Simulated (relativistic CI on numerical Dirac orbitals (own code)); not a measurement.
## Lr XXXVII: computed level list

Calculated at this level of theory: Dirac-Coulomb-Breit CI, KLI orbitals optimised for each configuration, model QED (radiative potential, 1s self-energy scaled to tabulated hydrogen-like ionisation energies), unscaled Slater integrals (own radial code, finite nucleus).

CI space (outside the closed core [Kr] 4d10): 4f14.5s2.5p5, 4f14.5s.5p6, 4f14.5s2.5p4.5d, 4f14.5s2.5p4.5f, 4f14.5s.5p5.5d, 4f14.5s2.5p4.5g, 4f14.5s.5p5.5f, 4f13.5s2.5p6, 4f14.5p6.5d, 4f14.5s2.5p3.5d.5f, 4f14.5s2.5p4.6s, 4f14.5s.5p5.5g, 4f14.5s.5p4.5d2, 4f14.5s2.5p4.6p, 4f14.5p6.5f, 4f14.5p6.6s, 4f14.5s2.5p3.5f.6s, 4f14.5s.5p4.5d.6s, 4f13.5s2.5p5.5d, 4f14.5s.5p5.6s, 4f14.5s2.5p4.6d, 4f14.5p6.5g, 4f14.5s2.5p3.5f.5g, 4f14.5s.5p4.5d.5g, 4f14.5p5.5d2, 4f14.5p4.5d3, 4f14.5p4.5d2.5f, 4f14.5p4.5d2.5g, 4f14.5s2.5p3.5d.6s, 4f14.5s2.5p2.5d2.6s, 4f14.5s2.5p2.5d.5f.6s, 4f14.5s.5p3.5d2.6s, 4f14.5s2.5p2.5d.5g.6s, 4f14.5s.5p3.5d.5f.6s, 4f14.5s2.5p3.6s2, 4f14.5s2.5p2.5d.6s2, 4f14.5s2.5p2.5f.6s2, 4f14.5s.5p3.5d.6s2, 4f14.5s2.5p2.5g.6s2, 4f14.5s.5p3.5f.6s2. Double excitations out of closed p, d and f shells are left out; levels of such configurations are missing from the list, as are those of other unlisted configurations, and high levels can miss mixing partners. These lack a partner that the ground configuration has and come out too high: 4f13.5s2.5p6, 4f14.5s2.5p4.6s, 4f14.5s2.5p4.6p, 4f13.5s2.5p5.5d, 4f14.5s2.5p4.6d.

The lowest level is 4f14.5s2.5p5 2P°_3/2, with 100 % of that term; Hund's rules for 4f14.5s2.5p5 give 2P° with J = 3/2, in agreement.

```
No.   Configuration  Term     J   E (eV)    %    Next component (%)  Landé g
  1    4f14.5s2.5p5   2P°   3/2    0.000  100                          1.330
  2      5p4(3P).5d    4D   3/2  132.232   34                 33 2D    1.186
  3      5p4(3P).5d    4D   5/2  134.546   38                 23 2F    1.187
  4      5p4(3P).5d    4P   1/2  134.792   49                 29 2P    1.682
  5      5p4(3P).5d    2F   7/2  136.118   35                 29 4F    1.114
  6      5p4(1S).5d    2D   3/2  143.128   66                 18 4F    0.839
  7    4f14.5s2.5p5   2P°   1/2  146.195  100                          0.660
  8      5p4(1D).5d    2F   7/2  158.224   49                 41 4D    1.250
  9      5p4(3P).5d    4F   9/2  159.136   68                 32 2G    1.259
 10      5p4(3P).5d    2P   1/2  162.007   56                 23 2S    1.232
 11      5p4(1S).5d    2D   5/2  169.207   54                 22 4P    1.212
 12      5p4(3P).5d    2P   3/2  173.966   40                 33 2D    1.203
 13      5p4(3P).5d    2D   5/2  177.188   58                 16 4D    1.177
 14     4f14.5s.5p6    2S   1/2  240.922   88  6 4f14.5s2.5p4.5d 4P    2.003
 15      5p4(3P).5d    4D   1/2  274.614   81                 15 2P    0.182
 16      5p4(3P).5d    4D   3/2  278.374   33                 32 4F    0.944
 17      5p4(3P).5d    4F   5/2  281.161   49                 37 2F    0.988
 18      5p4(1D).5d    2G   7/2  282.153   59                 25 2F    1.007
 19      5p4(3P).5d    2D   5/2  294.029   48                 26 2F    1.138
 20      5p4(1D).5d    2S   1/2  294.275   36                 29 2P    1.797
 21      5p4(1D).5d    2P   3/2  294.405   44                 24 2D    1.238
 22      5p4(3P).5d    4D   7/2  302.284   45                 38 4F    1.304
 23      5p4(3P).5d    2P   3/2  305.055   50                 19 4P    1.287
 24      5p4(3P).5d    2F   5/2  306.510   47                 20 4P    1.134
 25      5p4(1D).5d    2G   9/2  306.952   68                 32 4F    1.179
 26      5p4(1D).5d    2D   5/2  308.812   53                 29 4P    1.259
 27      5p4(1D).5d    2F   7/2  311.774   74                 14 4F    1.149
 28      5p4(3P).5d    2D   3/2  324.889   66                 14 2P    0.868
 29      5p4(3P).5d    2P   1/2  328.674   67                 29 2S    1.086
 30      5p4(1D).5f   2F°   5/2  334.898   39                39 4F°    1.003
 31      5p4(1D).5f   2D°   3/2  336.208   40                32 4D°    0.849
 32      5p4(3P).5f   4F°   7/2  337.481   44                18 2G°    1.134
 33      5p4(3P).5f   4D°   1/2  338.832   65                32 2P°    0.221
 34      5p4(3P).5f   4G°   9/2  340.333   34                30 2G°    1.101
 35      5p4(3P).5f   2G°   9/2  343.917   54                34 4F°    1.173
 36      5p4(3P).5f   4G°  11/2  345.278   68                32 2H°    1.211
 37      5p4(1S).5f   2F°   5/2  345.465   52                22 4D°    0.986
 38      5p4(3P).5f   2D°   3/2  347.709   43                31 2P°    1.057
 39      5p4(3P).5f   2F°   7/2  351.780   55                26 2G°    1.101
 40      5p4(3P).5f   2D°   5/2  353.535   43                38 2F°    1.008
 41      5p4(1S).5f   2F°   7/2  354.523   63                15 4D°    1.146
 42  4f14.5s.5p5.5d   4P°   1/2  372.971   91                 7 4D°    2.428
 43  4f14.5s.5p5.5d   4P°   3/2  377.396   59                31 4D°    1.484
 44  4f14.5s.5p5.5d   4D°   5/2  381.260   43                23 4F°    1.254
 45  4f14.5s.5p5.5d   4F°   7/2  381.750   46                40 2F°    1.211
```

Energies count from the lowest computed level; ° marks odd parity. Percentages are summed over parent terms; the parents shown are those of the largest component, closed shells are left out there.

The mean weight of the leading LS term, summed over parents, in these 45 levels is 55 %, and that of the leading jj configuration (from the same eigenvectors) 95 %, so jj coupling describes them better and the LS labels are nominal.

At this charge energies of transitions that change n are usually good to better than 1 %, and those within a shell (Δn = 0) to a few per cent.

LS names give the leading component of a level, which can be under half, so a name can repeat, a term be missing and a line seem to break the LS rules.

The run behind this took 12 s (wall time) on one thread of Arm Neoverse V1. The host was shared with other jobs, which can slow a run.
